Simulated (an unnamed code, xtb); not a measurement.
One start relaxed at several levels (xtb for GFN2-xTB, else the unnamed code in def2-SVP; the unnamed code runs restricted): Al2(mu-Br)2Br4 (intended: bonds 8 Al–Br), positions of Al2 and Br7 exchanged.

```xyz
8

Al    -0.0962     1.2838    -1.1835
Al     0.7831    -0.6378     3.2141
Br    -1.6627     0.3018     0.4646
Br     0.4609     3.3104    -0.4163
Br    -0.7650     0.6119    -3.2102
Br     1.6689    -0.2894    -0.4520
Br     0.0968    -1.2838     1.1840
Br    -0.4857    -3.2970     0.3993
```
Charge 0, spin multiplicity 1.

PBE started from a stationary point reached with GFN2-xTB; PBE0 started from a stationary point reached with GFN2-xTB. Bonds are judged by distance (1.2 times the sum of covalent radii, 1.32 for bridging hydrogen, 1.5 where pieces are held stiffly; atoms across a flat four-ring of two O, N, S or halogen bridges, and doubly bridged s-block atoms, are not joined).

| level | first stationary point | lowering from it (kcal/mol) | final structure | point group | Al–Br bonds (Å) | lowest mode (cm⁻¹) | rough cost (core-s, shared machine) |
|---|---|---|---|---|---|---|---|
| GFN2-xTB | very flat minimum (lowest mode 8 cm⁻¹; its symmetry is not resolved) | 0.0 | same bonds | C2v (close to D2h) | 2.237 to 2.476 | 8 | - |
| PBE | very flat minimum (lowest mode 9 cm⁻¹; its symmetry is not resolved) | 0.0 | same bonds | D2h | 2.259 to 2.465 | 9 | 500 (from a pre-relaxed start) |
| PBE0 | very flat minimum (lowest mode 10 cm⁻¹; its symmetry is not resolved) | 0.0 | same bonds | D2h | 2.242 to 2.444 | 10 | 2000 (from a pre-relaxed start) |

GFN2-xTB: From the distorted start to the first stationary point, which is also the final structure, the atoms move by 1.12 Å (RMSD) and the energy falls by 242 kcal/mol.
